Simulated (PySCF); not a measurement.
Ranking problems on computed properties.

Each SMILES stands for a single optimised conformer of the isolated species, non-relativistic unless stated. Electronic properties by PySCF.

The conformers computed, where there is a choice (atom-mapped SMILES and torsion angles):
- `[CH3:1][C:2]#[C:3][P@@:4]([CH3:5])([CH2:6][CH3:7])=[N:8][SiH3:9]`: C3–P4–C6–C7 180°
- `[CH2:1]=[C:2]([CH2:3][CH3:4])[Si@H:5]([NH2:6])[O:7][CH3:8]`: C1–C2–C3–C4 -114°, C1–C2–Si5–N6 90°, C2–Si5–O7–C8 -65°, H–N6–Si5–C2 24°, H–N6–Si5–C2 -115°
- `[O:1]=[C:2]([CH2:3][CH2:4][Cl:5])[NH:6][CH:7]1[CH2:8][CH2:9][CH2:10]1`: O1–C2–C3–C4 -98°, C2–C3–C4–Cl5 -71°, O1–C2–N6–C7 5°, C2–N6–C7–C8 -137°
- `[CH3:1][O:2][Si@@H:3]1[CH2:4][O:5][Si@H:6]1[S:7][SiH3:8]`: C1–O2–Si3–C4 -176°, O5–Si6–S7–Si8 4°
- `[CH3:1][CH2:2][O:3][S:4](=[O:5])(=[O:6])[CH2:7][SiH3:8]`: C1–C2–O3–S4 79°, C2–O3–S4–O5 44°, O3–S4–C7–Si8 169°
- `[CH3:1][O:2][SiH2:3][CH2:4][S:5]([CH3:6])(=[O:7])=[O:8]`: C1–O2–Si3–C4 180°, O2–Si3–C4–S5 180°, Si3–C4–S5–C6 180°
- `[CH3:1][C:2](=[O:3])[C@@H:4]([CH3:5])[CH2:6][NH:7][SiH3:8]`: C1–C2–C4–C5 106°, C2–C4–C6–N7 72°, C4–C6–N7–Si8 -87°

The conformers of `COCP1(=O)CCOCC1`, `CC/C=C\CO[SiH2]N` and `C=CCN(C)C(=O)CCCl` aren't listed.

Problem. Rank by HOMO energy, lowest first (PBE0/pcSseg-1 at GFN2-xTB geometries).
A. `CCOS(=O)(=O)C[SiH3]`
B. `CC#C[P@@](C)(CC)=N[SiH3]`
C. `CO[SiH2]CS(C)(=O)=O`
D. `O=C(CCCl)NC1CCC1`
E. `C=C(CC)[Si@H](N)OC`
F. `[Si@@H]1([Si@H](OC)CO1)S[SiH3]`
G. `COCP1(=O)CCOCC1`

Solution. A (-8.44 eV), C (-8.16 eV), G (-7.40 eV), D (-7.15 eV), E (-6.95 eV), F (-6.84 eV), B (-6.62 eV).

Problem. Give the two extremes of that set in hartree.

Solution. `CCOS(=O)(=O)C[SiH3]`: -0.310 Eh; `CC#C[P@@](C)(CC)=N[SiH3]`: -0.243 Eh.

Problem. Rank by dipole moment, highest first (PBE0/pcSseg-1 at GFN2-xTB geometries).
A. `CO[SiH2]CS(C)(=O)=O`
B. `O=C(CCCl)NC1CCC1`
C. `C=C([Si@H](N)OC)CC`
D. `S(C[SiH3])(=O)(=O)OCC`
E. `C(#C[P@](=N[SiH3])(CC)C)C`

Solution. E (4.52 D), A (3.81 D), D (2.66 D), B (2.21 D), C (1.31 D).

Problem. Give the two extremes of that set in atomic units.

Solution. `C=C(CC)[Si@H](N)OC`: 0.51 au; `CC#C[P@@](C)(CC)=N[SiH3]`: 1.78 au.

Problem. Rank by HOMO–LUMO gap, highest first (PBE0/pcSseg-1 at GFN2-xTB geometries).
A. `CC/C=C\CO[SiH2]N`
B. `CC(=O)[C@@H](C)CN[SiH3]`
C. `C=CCN(C)C(=O)CCCl`
D. `CC#C[P@@](C)(CC)=N[SiH3]`
E. `CCOS(=O)(=O)C[SiH3]`
F. `C1P(=O)(CCOC1)COC`

Solution. E (8.99 eV), F (8.50 eV), A (7.47 eV), C (7.18 eV), D (6.68 eV), B (6.24 eV).

Problem. By how much do the two ends of that ranking differ?

Solution. By 2.75 eV, between `CCOS(=O)(=O)C[SiH3]` and `CC(=O)[C@@H](C)CN[SiH3]`.

Problem. Rank by smallest rotational constant, lowest first (GFN2-xTB).
A. `CO[Si@@H]1CO[Si@H]1S[SiH3]`
B. `CC#C[P@@](C)(CC)=N[SiH3]`
C. `CCOS(=O)(=O)C[SiH3]`
D. `C(CCCl)(NC1CCC1)=O`
E. `CO[SiH2]CS(C)(=O)=O`
F. `CC(=O)[C@@H](C)CN[SiH3]`

Solution. A (0.463 GHz), D (0.535 GHz), B (0.610 GHz), E (0.670 GHz), C (0.804 GHz), F (0.943 GHz).

Problem. Give the two extremes of that set in cm⁻¹.

Solution. `CO[Si@@H]1CO[Si@H]1S[SiH3]`: 0.0154 cm⁻¹; `CC(=O)[C@@H](C)CN[SiH3]`: 0.0315 cm⁻¹.

Cost: 10 timed runs behind this (PBE0/pcSseg-1 NMR shielding; inputs of 18 to 23 atoms) took 45 s to 2.5 min of wall time each (median 83 s), on one thread of various AMD EPYC, Arm Neoverse and Intel Xeon processors (where recorded). Some hosts were shared with other jobs.
